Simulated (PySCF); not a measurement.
Electronic absorption of C3H11B3

Compound: C₃H₁₁B₃.
SMILES: `BCBB(C)C`

Method: PySCF 2.14.0, density-fitted response routines, TDDFT CAM-B3LYP/def2-SVPD, vertical, gas phase, core orbitals frozen in the response. One conformer (not necessarily the lowest) at the PBE0-D3(BJ)/def2-SVP geometry, without solvent, vibrations or thermal averaging. Torsions of this conformer, `[BH2:1][CH2:2][BH:3][B:4]([CH3:5])[CH3:6]`: B1–C2–B3–B4 -129°, C2–B3–B4–C5 -93°.

Q: List the vertical singlet excitations with oscillator strengths and describe the spectrum.

A: 

```json
{"state": "S1", "E (eV)": "4.52", "E (kJ/mol)": "436", "λ (nm)": "274.1", "f": "0.011", "main configurations (H = HOMO, L = LUMO)": "H→L (84%)"}
{"state": "S2", "E (eV)": "5.27", "E (kJ/mol)": "508", "λ (nm)": "235.5", "f": "0.0051", "main configurations (H = HOMO, L = LUMO)": "H→L+1 (79%), H→L+2 (10%)"}
{"state": "S3", "E (eV)": "5.81", "E (kJ/mol)": "560", "λ (nm)": "213.6", "f": "0.0026", "main configurations (H = HOMO, L = LUMO)": "H-2→L (44%), H-1→L (42%)"}
{"state": "S4", "E (eV)": "6.03", "E (kJ/mol)": "581", "λ (nm)": "205.8", "f": "0.039", "main configurations (H = HOMO, L = LUMO)": "H-3→L (53%), H→L+2 (22%)"}
{"state": "S5", "E (eV)": "6.30", "E (kJ/mol)": "607", "λ (nm)": "197.0", "f": "0.013", "main configurations (H = HOMO, L = LUMO)": "H-3→L (30%), H→L+2 (29%), H-4→L (16%)"}
{"state": "S6", "E (eV)": "6.67", "E (kJ/mol)": "643", "λ (nm)": "186.0", "f": "0.0014", "main configurations (H = HOMO, L = LUMO)": "H-1→L+1 (35%), H-2→L+1 (24%), H-1→L+2 (8%)"}
{"state": "S7", "E (eV)": "6.79", "E (kJ/mol)": "656", "λ (nm)": "182.5", "f": "0.0083", "main configurations (H = HOMO, L = LUMO)": "H-4→L (44%), H→L+2 (21%)"}
{"state": "S8", "E (eV)": "7.07", "E (kJ/mol)": "682", "λ (nm)": "175.4", "f": "0.060", "main configurations (H = HOMO, L = LUMO)": "H-1→L (33%), H-2→L (27%), H-1→L+1 (12%)"}
{"state": "S9", "E (eV)": "7.18", "E (kJ/mol)": "693", "λ (nm)": "172.6", "f": "0.0022", "main configurations (H = HOMO, L = LUMO)": "H→L+3 (79%)"}
{"state": "S10", "E (eV)": "7.71", "E (kJ/mol)": "744", "λ (nm)": "160.8", "f": "0.018", "main configurations (H = HOMO, L = LUMO)": "H-3→L+1 (22%), H-1→L+1 (15%), H-2→L+1 (15%)"}
```

Triplets (Tamm–Dancoff): T1 3.90 eV, H→L (79%), H→L+2 (9%); T2 4.59 eV, H→L+1 (80%); T3 5.19 eV, H-2→L (40%), H-1→L (38%); T4 5.37 eV, H-3→L (61%), H→L+2 (16%).

The lowest singlet comes at 274 nm (436 kJ/mol) in the ultraviolet; it is weak; its leading configuration is HOMO→LUMO (84%). The strongest level in the table is S8 at 7.07 eV (175 nm, f = 0.060). Löwdin shares by element: HOMO boron 53% or more, carbon 19% or more (atoms not listed hold the other 28%); LUMO boron 51% or more, carbon 16% or more, hydrogen 6% or more (atoms not listed hold the other 27%). The listed states span 3.19 eV, and the widest gap between neighbours is 0.74 eV (S1 to S2). Orbital energies (eV): HOMO-3 -10.76, HOMO-2 -10.48, HOMO-1 -10.36, HOMO -8.80, LUMO -0.55, LUMO+1 0.52, LUMO+2 0.79. The oscillator strengths of these states sum to 0.161; summed over the whole spectrum of an exact calculation they would give the number of electrons, 44 (Thomas–Reiche–Kuhn). All these states lie below the vertical ionisation energy of 9.52 eV (ΔSCF). The window holds the lowest 10 singlets.

Run time: the TDDFT CAM-B3LYP/def2-SVPD run behind this (17 atoms in its input) took 96 s of wall time on one thread of Arm Neoverse V2, with a peak memory of 1.1 GiB. The host was shared with other jobs, which can slow a run.
